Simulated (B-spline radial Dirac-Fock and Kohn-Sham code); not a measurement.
## Core-level shifts of lawrencium with charge state

Calculated with a radial finite-basis atomic code, using Dirac-Fock (average of configuration) total-energy differences with a finite nucleus, the Breit interaction including its frequency dependence, and self-energy and vacuum-polarisation corrections. Each ion is free and in its tabulated ground configuration. The model has no electron correlation.

Reference: Lr⁸⁶⁺, [Ne] 3s2 3p5, with K 161483.5 eV, L1 38305.5 eV. Shifts from it, in eV (a dash: the subshell is empty, belongs to an open shell averaged over j, or its hole state is left out as unreliable):

```tsv
ion	configuration	K	L1
Lr⁸⁷⁺	[Ne] 3s2 3p4	+319.2	+263.0
Lr⁸⁸⁺	[Ne] 3s2 3p3	+640.8	+527.7
Lr⁸⁹⁺	[Ne] 3s2 3p2	+964.9	+794.0
Lr⁹⁰⁺	[Ne] 3s2 3p1	+1291.3	+1062.0
Lr⁹¹⁺	[Ne] 3s2	+1620.3	+1331.7
Lr⁹²⁺	[Ne] 3s1	–	–
Lr⁹³⁺	[He] 2s2 2p6	?	?
Lr⁹⁴⁺	[He] 2s2 2p5	+3062.6	+2348.2
```

**Question.** Give the missing shifts for Lr⁹³⁺.

**Answer.** K +2283.3, L1 +1857.3 (eV).
